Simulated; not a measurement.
The numbers below are computed, except where a source is named.
Question: Coulomb parameter of the 4f shell of the promethium ion Pm+ in the model configuration [Xe] 4f3.5 5d1.5 6s1, as a second difference U = [E(n + 0.5) + E(n - 0.5) - 2 E(n)] / (0.5)^2 with all orbitals relaxed. "Bare": the charge of the atom changes with n. "Screened": the 5d shell takes up the change at fixed total charge, which measures U(4f,4f) + U(5d,5d) - 2 U(4f,5d). Level of theory: scalar-relativistic Kohn-Sham, r2SCAN, spin-unpolarised, spherical densities, finite nucleus; meta-GGA in the generalised Kohn-Sham scheme; Fermi nuclear charge, rms radius 4.962 fm (a radial shooting solver on a logarithmic mesh with Libxc functionals). Estimate both.

Answer: U(bare) = 15.495 eV, U(screened by 5d) = 5.095 eV, against the Slater integral F0(4f,4f) = 27.444 eV with frozen orbitals.

Timing: 5 timed runs behind this took 0.09 to 0.11 s of wall time each (median 0.1 s), on one thread (processor not recorded).
